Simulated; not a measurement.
The osmium ion Os2+, configuration [Xe] 4f14 5d6.

Calculated with a radial shooting solver on a logarithmic mesh with Libxc functionals: scalar-relativistic Kohn-Sham, PBEsol, spin-polarised, spherical densities, finite nucleus; open shells are filled with parallel spins first (spin-orbit coupling, left out, can overturn this in heavy ions); Fermi nuclear charge, rms radius 5.4126 fm.

Energy parts (eV):
| part | energy |
|---|---|
| total | -469257.90 |
| kinetic | 519848.55 |
| electron-nucleus | -1161680.76 |
| Hartree | 181631.99 |
| exchange-correlation | -9057.68 |

Orbitals (lengths in bohr, moments of r in powers of bohr; r(max) is where P^2 peaks):
orbital,occ.,eigenvalue (eV),r(max)
1s up,1,-73836.29,0.01103
1s down,1,-73836.30,0.01103
2s up,1,-12874.61,0.06342
2s down,1,-12874.39,0.06342
2p up,3,-11217.52,0.05220
2p down,3,-11217.34,0.05220
3s up,1,-3008.937,0.1788
3s down,1,-3008.853,0.1788
3p up,3,-2522.147,0.1774
3p down,3,-2522.054,0.1774
3d up,5,-1977.133,0.1444
3d down,5,-1976.975,0.1444
4s up,1,-648.0700,0.4049
4s down,1,-647.8576,0.4049
4p up,3,-488.3166,0.4252
4p down,3,-488.1144,0.4252
4d up,5,-289.7503,0.4346
4d down,5,-289.5108,0.4347
4f up,7,-69.1521,0.4054
4f down,7,-68.7372,0.4053
5s up,1,-109.3528,0.9151
5s down,1,-107.5630,0.9117
5p up,3,-68.9383,1.034
5p down,3,-66.6324,1.028
5d up,5,-24.0412,1.352
5d down,1,-21.2469,1.340

The highest occupied level is 5d down at -21.247 eV. For comparison, the ionisation energy in NIST's Atomic Spectra Database is 25 eV (theoretical). In exact Kohn-Sham theory the highest level is minus the ionisation energy, but local and semilocal functionals leave it too shallow, through self-interaction and a potential that decays too fast; potentials with the right tail come closer. The spin density at the nucleus is -19.43 e/bohr^3 (1s -0.19, 2s -1.65, 3s 0.05, 4s 1.67, 5s -19.31). Summed over all electrons, <r^2> = 42.32 bohr^2, which gives a Langevin (diamagnetic) susceptibility term of -33.5 x 10^-6 cm^3/mol.

Cost: the run behind this took 0.3 s of wall time on one thread (processor not recorded).
